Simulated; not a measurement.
Values are calculated unless marked as measured or tabulated.
Species: Am II. Configuration: [Rn] 5f7 7s1. Code: a radial shooting solver on a logarithmic mesh with Libxc functionals. Model: scalar-relativistic Kohn-Sham, r2SCAN, spin-polarised, spherical densities, finite nucleus; open shells are filled with parallel spins first (spin-orbit coupling, left out, can overturn this in heavy ions); meta-GGA in the generalised Kohn-Sham scheme; Fermi nuclear charge, rms radius 5.9048 fm.

Normalised radial functions P(r) = r R(r), r in bohr:

```
   r/bohr * 6s up, o 5f down (the largest magnitude, 0.941, reaches the edge; | marks zero, & curves that meet)
0.0007287                             o *
 0.001168                             o *
 0.001888                             o  *
 0.003027                             o   *
 0.004891                             o   *
 0.007905                             o  *
  0.01267                             o*
  0.02048                          *  o
  0.03283                       *     o
  0.05306                           * |o
  0.08507                             |   o  *
   0.1375                             |   *    o
   0.2222                  *          |            o
   0.3562                             |  * o
   0.5756              o              |              *
   0.9229   o       *                 |
    1.491  *      o                   |
    2.391                   o *       |
    3.864                         o  *|
    6.245                            o*
    10.01                             &
```

6s up: eigenvalue -59.613 eV, 5 radial nodes at r = 0.0145, 0.0601, 0.155, 0.339, 0.734 bohr, <r> = 1.39 bohr, 90 % of the charge inside 1.97 bohr. 5f down (empty): eigenvalue -4.964 eV, 1 radial node at r = 0.409 bohr, <r> = 1.42 bohr, 90 % of the charge inside 2.38 bohr.

Cost: the run behind this needed 0.2 s of wall time on one thread (processor not recorded).
